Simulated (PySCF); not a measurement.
Al(F)2(Cl)(SH2) (AlClF2H2S), SMILES S.[Cl][Al]([F])[F] (of its parts, which are bonded in the computed structure), neutral, multiplicity 1.

Geometry optimised at PBE0-D3(BJ)/def2-SVP. The structure was generated by enumeration; whether it is a known compound was not checked.

Two levels are set side by side: TDA-PBE/def2-SVPD (PySCF) and TDA-ωB97X/def2-SVPD (PySCF). Vertical, same geometry. The lowest singlet is HOMO→LUMO 100 % with PBE and HOMO−2→LUMO+1 42 %, HOMO→LUMO+1 41 %, HOMO−3→LUMO+1 7 % with the other functional; states are paired by order. Differences are taken from unrounded values.

```json
[
 {"quantity": "lowest singlet excitation (eV)", "TDA-ωB97X": "7.22"},
 {"quantity": "lowest triplet excitation (TDA) (eV)", "TDA-ωB97X": "6.77"},
 {"quantity": "first bright state (f over 0.05) (eV)", "TDA-ωB97X": "8.08"},
 {"quantity": "its oscillator strength", "TDA-ωB97X": "0.11"}
]
```

Problem. What does TDA-PBE give, and how far is it from TDA-ωB97X? (An estimate is asked for; the answer gives what the named calculation found.)

Solution. 
```csv
quantity,TDA-PBE,TDA-PBE minus TDA-ωB97X
lowest singlet excitation (eV),5.80,-1.43
lowest triplet excitation (TDA) (eV),5.74,-1.03
first bright state (f over 0.05) (eV),7.01,-1.06
its oscillator strength,0.06,-0.06
```

A lower first singlet is the usual sign of a functional without exact exchange. Differences between two approximate levels are no errors against the true value.

Rough cost on one machine, each run with all the roots and properties that it gave: TDA-ωB97X against TDA-PBE about 5 times.
